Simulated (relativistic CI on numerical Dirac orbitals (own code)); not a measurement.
Radial Dirac CI calculation of In5+.

Command:

```sh
python run_levels.py task.json out
```

Input:

```
atom In  Z=49  charge=5  electrons=44
nucleus A=115  rms_radius_fm=4.6156
hamiltonian dirac-coulomb  breit=on  qed=on  c_scale=1
orbitals kli  potential=per-configuration
slater_scale 1
correlation none
mixing on
grid step=0.0125 r_max=33.5
scf mixing=0.4 start=green max_iterations=150 tolerance=2e-08 node_fill=0.01
configurations
  [Kr] 4d8
  [Kr] 4d7 5s
end
```

Output:

```
SCF 1: [Kr] 4d8
 iter      energy (Ha)   residual   last orbital (Ha)
    1     -5838.589639   3.08e+00     -6.92736
    2     -5868.895547   1.15e+00     -4.47896
    3     -5873.856124   1.36e-01     -3.36234
    4     -5873.915298   8.44e-02     -3.49193
    5     -5873.937861   2.22e-02     -3.43256
    6     -5873.940275   1.48e-03     -3.39835
    7     -5873.940253   7.40e-04     -3.39876
    8     -5873.940245   1.08e-05     -3.39959
    9     -5873.940246   6.05e-06     -3.39958
   10     -5873.940246   3.48e-07     -3.39957
   11     -5873.940246   7.90e-09     -3.39957
SCF 2: [Kr] 4d7 5s
 iter      energy (Ha)   residual   last orbital (Ha)
    1     -5839.917337   3.02e+00     -3.63987
    2     -5868.059265   1.14e+00     -2.82986
    3     -5872.867764   1.25e-01     -2.41416
    4     -5872.918645   8.22e-02     -2.42524
    5     -5872.940942   2.27e-02     -2.39013
    6     -5872.943031   9.67e-04     -2.37564
    7     -5872.943022   4.33e-04     -2.37551
    8     -5872.943037   4.12e-05     -2.37547
    9     -5872.943038   4.18e-06     -2.37544
   10     -5872.943038   4.72e-07     -2.37543
   11     -5872.943038   7.43e-09     -2.37543
orbital energies (Ha): 3p3/2 -26.4576  3d3/2 -19.1230  3d5/2 -18.8356  4s -7.2317  4p1/2 -5.8591  4p3/2 -5.6087  4d3/2 -3.4362  4d5/2 -3.3996
configuration averages (Ha): Dirac-Coulomb, Breit, QED
  4d8                          -5873.940246    4.123570    2.750443
  4d7 5s                       -5872.943038    4.124623    2.751767
levels: no., configuration, term, J, E (cm-1), weight
   1 4d8                    3F   4                0.0  0.99
   2 4d8                    3F   3             6218.4  1.00
   3 4d8                    3F   2             8659.5  0.83
   4 4d8                    3P   2            17995.5  0.54
   5 4d8                    3P   1            24379.3  1.00
   6 4d8                    3P   0            24570.6  0.97
   7 4d8                    1D   2            26027.3  0.51
   8 4d8                    1G   4            29453.0  0.99
   9 4d8                    1S   0            67513.4  0.97
  10 4d7 5s                 5F   5           200464.6  0.97
  11 4d7 5s                 5F   4           204507.5  0.95
  12 4d7 5s                 5F   3           207635.6  0.97
  13 4d7 5s                 5F   2           209634.8  0.96
  14 4d7 5s                 5F   1           210851.0  0.95
lowest total energy -5867.141164 Ha
end: converged
```

Against the reference input this run has: node fill of the KLI weights 0.01. The reference run ends at -5867.144195 Ha with Breit and QED terms.
